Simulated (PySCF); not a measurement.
BF, charge +1, doublet, geometry from GFN2-xTB (a state made from the parent by changing its charge; the spin is typed, not shown lowest).

Input for PySCF:
```python
from pyscf import gto, scf, dft

mol = gto.Mole()
mol.atom = '''
    B    -0.000000   -0.000000   -0.770016
    F     0.000000    0.000000    0.427787
'''
mol.basis = '6-31g*'
mol.charge = 1
mol.spin = 1
mol.verbose = 4
mol.build()

mf = dft.UKS(mol)
mf.xc = 'revpbe'
mf.grids.atom_grid = (99, 590)
mf.grids.prune = None
mf.kernel()
```

Task: What is the computed <S^2> (REVPBE/6-31G* (PySCF))?

Result: 0.754

Task: What is the computed Mulliken (on the basis functions themselves) charges in atom order (REVPBE/6-31G*)?

Result: B1 0.85, F2 0.15

These values belong to the state on which the SCF converged, which isn't shown to be the lowest.
